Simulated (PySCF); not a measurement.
Isomers of C7H10N2, from PBE0-D3(BJ)/def2-SVP geometry optimisation, gas phase (PySCF 2.14.0). One conformer each, no zero-point energy, no frequencies.

Task: Which is lowest in electronic energy at this level?
A. `[CH3:1][NH:2][c:3]1[cH:4][cH:5][c:6]([NH2:7])[cH:8][cH:9]1` with C1–N2–C3–C4 -13° (4-amino-N-methylaniline): A = 4799, B = 971.0, C = 813.7 MHz, dipole 0.54 D
B. `N(C)(C)c1cnccc1`: A = 3562, B = 1250, C = 936.9 MHz, dipole 3.77 D
C. `[CH3:1][CH2:2][NH:3][c:4]1[cH:5][cH:6][cH:7][cH:8][n:9]1` with C1–C2–N3–C4 -78°, C2–N3–C4–C5 173°: A = 3935, B = 1074, C = 913.1 MHz, dipole 1.89 D

Result: C. That is `CCNc1ccccn1`, 4.2 kcal/mol below the next.

```
       SMILES                                               mapped SMILES      E (Eh)  relative (kcal/mol)  relative (kJ/mol)  dipole (D)
  CCNc1ccccn1    [CH3:1][CH2:2][NH:3][c:4]1[cH:5][cH:6][cH:7][cH:8][n:9]1  -381.56828                  0.0                0.0        1.89
CNc1ccc(N)cc1  [CH3:1][NH:2][c:3]1[cH:4][cH:5][c:6]([NH2:7])[cH:8][cH:9]1  -381.56165                  4.2               17.4        0.54
CN(C)c1cccnc1   [CH3:1][N:2]([CH3:3])[c:4]1[cH:5][cH:6][cH:7][n:8][cH:9]1  -381.54414                 15.1               63.4        3.77
```

As drawn, the lowest has an N–H bond, which the highest lacks.

Cost: 3 timed runs behind this (PBE0-D3(BJ)/def2-SVP geometry optimisation; inputs of 19 atoms) took 79 s to 7.3 min of wall time each, on one thread of Arm Neoverse V2 (where recorded). Some hosts were shared with other jobs, which can slow a run.
